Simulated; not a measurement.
```yaml
crystal:
  periodic: [false, false, false]
  atoms:
    - {symbol: O, position_ang: [-1.074070, 1.200955, -1.016473]}
    - {symbol: Ga, position_ang: [0.020126, 0.568751, 0.248851]}
    - {symbol: C, position_ang: [0.415868, -1.351333, 0.035583]}
    - {symbol: S, position_ang: [1.359671, -2.122424, 1.091008]}
    - {symbol: H, position_ang: [-1.287862, 2.132778, -0.938426]}
    - {symbol: H, position_ang: [0.572132, 1.483713, 1.382086]}
    - {symbol: H, position_ang: [-0.005856, -1.912440, -0.802629]}
basis:
  gaussian: {orbitals: ANO-RCC-VTZP}
hamiltonian: {xc: {name: wB97X}}
smearing: {width: 0.1}
```

```sh
$ dft run in.yaml --threads 2 --pin off --events-out ev --progress --plain --max-ram 4352MiB
```

It prints (some lines left out):

```
Error: YAML parse error: error: line 14 column 1: unknown field `smearing`, expected one of crystal, accuracy, basis, kpoints, hamiltonian, magnetization, projection, total_charge, correlation, batch, efield, external_charges, scf, relax, neb, saddle, md, ramp, phonons, dielectric, real_time, elastic, magnetic_configurations, gw, evaluate, workflow, output, checkpoint, execution
12 |   gaussian: {orbitals: ANO-RCC-VTZP}
13 | hamiltonian: {xc: {name: wB97X}}
14 | smearing: {width: 0.1}
```

(1) What is wrong with this run?

Results:

(1) The input holds a key that doesn't belong there. The program refused the input.
